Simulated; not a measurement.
Reactions of C₃H₇FGe (`C=[CH][GeH2][CH2]F`).

Gas-phase electronic energies from the program, PBE0-D4/def2-TZVP geometries. CBS: MP2 limit from def2 TZ/QZ plus the TZ coupled-cluster correction, frozen cores. This one scheme is used for every species. For Br, Ge outer-core shells are correlated without core-valence functions, which leaves a few kJ/mol of doubt a bond. Scalar relativity is left out up to krypton. Each species was taken in one conformer, which may not be the lowest.

```csv
reaction,HF/CBS(def2) (kJ/mol)
`C=[CH][GeH2][CH2]F` + CH₃NH₂ → `C=CNC` + `F[CH2][GeH3]`,15
`C=[CH][GeH2][CH2]F` + `CC(C)(C)Cl` → `F[CH2][GeH2][Cl]` + `C=CC(C)(C)C`,-108
`C=[CH][GeH2][CH2]F` + `CCSCS` → `F[CH2][GeH2][SH]` + `C=CCSCC`,-95
`C=[CH][GeH2][CH2]F` + `CCN` → `F[CH2][GeH3]` + `C=CNCC`,16
`C=[CH][GeH2][CH2]F` + `CCCCBr` → `F[CH2][GeH2][Br]` + `C=CCCCC`,-125
`C=[CH][GeH2][CH2]F` + `O=CCO` → `O=CCOCF` + `C=[CH][GeH3]`,3
`C=[CH][GeH2][CH2]F` + `CC[NH][GeH3]` → `F[CH2][GeH2][GeH3]` + `C=CNCC`,-6
`C=[CH][GeH2][CH2]F` + `C=CNCF` → `C=[CH][GeH2][CH]=C` + `FCNCF`,-22
`C=[CH][GeH2][CH2]F` + `COCO` → `C=COCOC` + `F[CH2][GeH3]`,34
`C=[CH][GeH2][CH2]F` + `BCS` → `C=[CH][GeH3]` + `BCSCF`,-2
```

Give the CCSD(T)/CBS values in the same order. (An estimate is asked.)

Computed: 24, -96, -91, 23, -110, 21, -10, -21, 46, -1 kJ/mol.

Largest T1 diagnostic: 0.014, for `O=CCO`.

Wall-clock times of runs on species here: PBE0-D4/def2-TZVP vibrational analysis (12 runs), 25 s to 3.5 min each. They ran on 2 to 4 threads of various AMD EPYC, Arm Neoverse and Intel Xeon processors (where recorded), plus one NVIDIA H100 GPU for 3 of the runs. Some shared hosts and GPUs; development build.
